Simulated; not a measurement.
Compare A (`CC1=N[SiH2]1`) with its isomer B (`NC#C[SiH3]`).

Gas-phase electronic energies from the program, PBE0-D4/def2-TZVP geometries. CBS: MP2 limit from def2 TZ/QZ plus the TZ coupled-cluster correction, frozen cores. Functionals use def2-TZVPP. One conformer a species, not always the lowest.

(1) Which is lower in electronic energy at CCSD(T)/CBS, and by how much? (Estimate.)

(2) Give E(B) − E(A) in kcal/mol with CCSD(T)/def2-SVP, MP2/def2-TZVPP, LDA (SPW92), BLYP-D4, PBE0-D4, CCSD/def2-TZVPP, r2SCAN-D4. (Best estimate.)

(3) Does the order hold for the free energy at 298.15 K (harmonic terms from PBE0-D4)? (Best estimate.)

Largest T1 diagnostic: 0.015.

Answers

(1) The program gave: A, by 7.8 kcal/mol.

(2) The calculation gave: CCSD(T)/def2-SVP 8.1, MP2/def2-TZVPP 7.4, LDA (SPW92) 10.1, BLYP-D4 6.3, PBE0-D4 9.4, CCSD/def2-TZVPP 6.9, r2SCAN-D4 9.2. None reverses the order clearly.

(3) Computed: Yes: G(B) − G(A) = +4.3 kcal/mol, for one conformer each. Modes under 60 cm⁻¹, often nearly free rotors, make the harmonic entropy too high.

From BLYP to BHLYP (50 % exact exchange), in def2-TZVPP and without D4, E(B) − E(A) moves by −0.9 kcal/mol. Leaving LDA and LC-ωPBE aside and taking each functional with its dispersion term where it has one, the values, not all of them listed here, spread over 5.9 kcal/mol, from BHLYP-D4 to revPBE-D4.

Wall-clock times of runs on species here (9 atoms): revPBE-D4/def2-TZVPP single point (2 runs), 2.2 to 2.4 s each; LC-wPBE/def2-TZVPP single point (2 runs), 2.8 to 3 s each; r2SCAN-D4/def2-TZVPP single point (2 runs), 4.9 to 6 s each; PBE0-D4/def2-TZVP vibrational analysis (2 runs), 2 to 2.1 min each. They ran on 2 threads of Arm Neoverse V1. The hosts were shared with other jobs. The program was a development build.
